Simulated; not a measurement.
Ionisation ladder of fermium, from Fm22+ to Fm43+. Each ion is in the ground configuration listed by NIST, and IE = E(next ion) - E(this ion). Method: non-relativistic Kohn-Sham, LDA (Slater exchange, Perdew-Wang correlation), spin-unpolarised, spherical densities, point nucleus; relativity is left out, which matters for an element this heavy; computed with a radial shooting solver on a logarithmic mesh with Libxc functionals.

species	configuration	E (hartree)	IE, Delta-SCF (eV)	IE, NIST (eV)	kind	error (eV)
Fm22+	[Xe] 4f14 5d10	-31115.8256	626.70	616	theory	+10.7
Fm23+	[Xe] 4f14 5d9	-31092.7947	659.54	647	theory	+12.5
Fm24+	[Xe] 4f14 5d8	-31068.5572	692.76	680	theory	+12.8
Fm25+	[Xe] 4f14 5d7	-31043.0987	726.37	716	theory	+10.4
Fm26+	[Xe] 4f14 5d6	-31016.4051	760.35	749	theory	+11.4
Fm27+	[Xe] 4f14 5d5	-30988.4627	794.70	782	theory	+12.7
Fm28+	[Xe] 4f14 5d4	-30959.2579	829.41	837	theory	-7.6
Fm29+	[Xe] 4f14 5d3	-30928.7775	864.47	871	theory	-6.5
Fm30+	[Xe] 4f14 5d2	-30897.0087	899.87	909	theory	-9.1
Fm31+	[Xe] 4f14 5d1	-30863.9389	935.60	944	theory	-8.4
Fm32+	[Xe] 4f14	-30829.5561	1092.2	1110	theory	-17.8
Fm33+	[Kr] 4d10 4f14 5s2 5p5	-30789.4167	1129.6	1150	theory	-20.4
Fm34+	[Kr] 4d10 4f14 5s2 5p4	-30747.9041	1167.2	1190	theory	-22.8
Fm35+	[Kr] 4d10 4f14 5s2 5p3	-30705.0102	1205.0	1230	theory	-25.0
Fm36+	[Kr] 4d10 4f14 5s2 5p2	-30660.7280	1242.9	1370	theory	-127.1
Fm37+	[Kr] 4d10 4f14 5s2 5p1	-30615.0520	1280.9	1420	theory	-139.1
Fm38+	[Kr] 4d10 4f14 5s2	-30567.9795	1386.6	1550	theory	-163.4
Fm39+	[Kr] 4d10 4f14 5s1	-30517.0221	1424.6	1600	theory	-175.4
Fm40+	[Kr] 4d10 4f14	-30464.6678	1944.9	1770	theory	+174.9
Fm41+	[Kr] 4d10 4f13	-30393.1946	2020.8	1850	theory	+170.8
Fm42+	[Kr] 4d10 4f12	-30318.9324	2097.7	1940	theory	+157.7
Fm43+	[Kr] 4d10 4f11	-30241.8431	2175.7	2030	theory	+145.7

Reference values: NIST Atomic Spectra Database (exp. = measured, semi-emp. = semi-empirical, theory = theoretical value adopted there). The ionisation energy per charge of the ion left behind rises most, in proportion, at Fm40+ ([Kr] 4d10 4f14), from 35.616 to 47.436 eV. Relativity is left out here, which matters for elements this heavy. Spin polarisation and multiplet splitting are left out, so open shells lie too high by an amount that depends on their filling.

Beside tabulated values, note that spin-unpolarised runs miss the spin-polarisation part of the exchange energy of open shells.

Time and hardware: 23 timed runs behind this needed 0.09 to 0.12 s of wall time each (median 0.11 s), on one thread (processor not recorded).
